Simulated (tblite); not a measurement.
Problem. Give a GFN2-xTB geometry of `C=N[C]1C=COC1` [radical]. (Doublet state.)

Solution. 
Z-matrix in Å and degrees, rows numbered from 1:
```
C 
N   1  1.2864
C   2  1.3203  1  125.07
C   3  1.4107  2  126.16  1   168.63
C   4  1.3585  3  107.81  2   176.94
O   5  1.3515  4  113.63  3    -0.51
C   6  1.4192  5  107.73  4     0.96
H   1  1.0766  2  117.46  3   173.34
H   1  1.0893  2  124.59  3    -9.36
H   4  1.0703  3  125.43  2    -3.39
H   5  1.0734  4  130.50  3   179.72
H   7  1.0973  3  113.06  2   -57.16
H   7  1.0986  3  112.17  2    65.33
```

Of the pairs four or more bonds apart, C7···H9 is among the closest relative to their van der Waals radii: 2.82 Å, 97 % of the sum of Bondi's values. O6 (oxygen bonded to 2 C) is bent (angle 107.7°). The 5-membered ring C3–C4–C5–O6–C7 has internal angles of 105.3° to 113.6°; it is planar, 0.00 Å rms from its mean plane, widest ring torsion 1°. C3 (carbon bonded to 2 C and N) is planar (angles 128.2°, 126.2° and 105.5°, sum 359.9°, 0.02 Å off the plane of its three neighbours).

Structure optimised with GFN2-xTB, isolated species. This method treats the open shell by occupation alone, without spin polarisation.

Its GFN2-xTB frequencies are all real (lowest 137 cm⁻¹). Torsions: C1–N2–C3–C4 169°. 3 starts were optimised and ended at 0.00, 0.00 and 0.67 kcal/mol (GFN2-xTB); the lowest of these is shown.

One conformer stands for the species.

All values are computed, not measured.

Wall times with 13 atoms in the input: GFN2-xTB geometry optimisation, 0.27 s; GFN2-xTB harmonic vibrations run, 0.29 s. They ran on one thread of Arm Neoverse V1. This isn't a like-for-like benchmark. The hosts were shared, so the times are rough.
